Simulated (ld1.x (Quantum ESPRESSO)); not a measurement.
# manganese (Mn): ultrasoft pseudisation with PBE, scalar-relativistic reference atom.

- Element: manganese (Mn)
- Generator: ld1.x (Quantum ESPRESSO) 7.5
- Type: ultrasoft
- Functional: PBE
- Relativity: scalar-relativistic
- Frozen core: [Ar]
- Valence charge: 7
- Reference configuration: 3d5 4s0 4p0 (charge +2)
- Partial waves: 4s (bound, empty): rcut 1.90, rcutus 2.00 bohr; 4s channel at 1.4 Ry: rcut 1.90, rcutus 2.00 bohr; 4p (bound, empty): rcut 2.25, rcutus 2.40 bohr; 4p channel at -0.5 Ry: rcut 2.25, rcutus 2.40 bohr; 3d (bound): rcut 1.10, rcutus 1.20 bohr; 3d channel at -0.9 Ry: rcut 1.10, rcutus 1.20 bohr
- Local potential: all-electron potential smoothed inside 1.25 bohr (lloc = -2)
- Core correction: none
- Augmentation charge: PSQ, inside the norm-conserving radii

All-electron outer shells of the reference configuration (PBE, scalar-relativistic, ld1.x):

```csv
shell,level (eV),outermost node (bohr),outermost maximum (bohr)
3p,-72.43,0.31,0.75
3d,-24.32,–,0.76
4s,-19.44,1.04,2.27
4p,-13.89,1.14,2.67
```

What the tests gave:

```json
{
  "Cutoffs needed": "70 Ry and 120 Ry (the cutoffs (Ry, on a coarse ladder) from which the occupation-weighted sum of valence levels, in a spherical-Bessel basis at the reference potential, stays within 10 and 1 mRy of its value at 400 Ry)",
  "Ghost test": "ghost state, extra bound levels that the all-electron valence spectrum of the same l lacks: s at -33.4 eV; a true bound ghost makes a file unfit for plane-wave use (spherical-Bessel basis up to 400 Ry, 20 bohr box)",
  "Configuration tests": "test run stopped at test 2 of 7 (negative rho), 1 before it not solved; not counted: 3d5 4s2 4p0 (solver errors, printed error -385 eV)",
  "Lowest eigenvalue of the overlap operator": "0.58 (p channel)",
  "Density cutoff estimated by the generator": "342 Ry"
}
```

Generation and tests took about 1.2 s on one core of a shared server CPU.
